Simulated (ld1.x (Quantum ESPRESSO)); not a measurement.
# How hard is this selenium (Se) TM potential?

- Element: selenium
- Generator: ld1.x (Quantum ESPRESSO) 7.5
- Type: norm-conserving Troullier–Martins (Kleinman–Bylander form)
- Functional: LDA (PZ)
- Relativity: scalar-relativistic
- Frozen core: [Ar] 3d10
- Valence charge: 6
- Reference configuration: 4s2 4p3.5 (charge +0.5)
- Partial waves: 4s (bound): rc 1.20 bohr; 4p (bound): rc 1.70 bohr; 4d channel at 0.15 Ry: rc 1.50 bohr
- Local potential: the d channel
- Core correction: Bessel-smoothed model core inside 0.85 bohr

The pseudo-atom Hamiltonian at the reference potential is diagonalised in spherical Bessel functions j_l(qr) that vanish at 20 bohr, with q² up to the cutoff. All-electron valence levels (Ry): 4s -1.6246, 4p -0.8051.

How do the lowest levels (Ry) of each channel move with the cutoff, and are there ghosts?

```tsv
cutoff (Ry)	s #1	s #2	p #1	p #2	p #3	d #1	f #1	f #2	Σ f·Δε (mRy)
8	-1.4591	-0.1707	-0.8153	-0.0875	0.0150	-0.0498	0.0386	0.1524	366.7
15	-1.5851	-0.1921	-0.8772	-0.1827	-0.0347	-0.0499	0.0386	0.1524	331.4
30	-1.5955	-0.1946	-22.4957	-0.8048	-0.0847	-0.0501	0.0386	0.1524	59.3
45	-1.6122	-0.1953	-36.1497	-0.8049	-0.0847	-0.0511	0.0386	0.1524	25.2
60	-1.6202	-0.1955	-38.2763	-0.8051	-0.0847	-0.0526	0.0386	0.1524	8.9
90	-1.6220	-0.1969	-38.4591	-0.8051	-0.0847	-0.0537	0.0386	0.1524	5.2
140	-1.6239	-0.1978	-38.5180	-0.8051	-0.0847	-0.0540	0.0386	0.1524	1.5
200	-1.6244	-0.1978	-38.5487	-0.8051	-0.0847	-0.0540	0.0386	0.1524	0.4
400	-1.6246	-0.1978	-38.5534	-0.8051	-0.0847	-0.0540	0.0386	0.1524	0.0
```

Result: ghost state, extra bound levels that the all-electron valence spectrum of the same l lacks: p at -524.5 eV (a true bound ghost makes a file unfit for plane-wave use); 10 mRy is reached at 60 Ry and 1 mRy at 160 Ry.

The run behind this took 1.1 s (wall time) on one thread (processor not recorded).
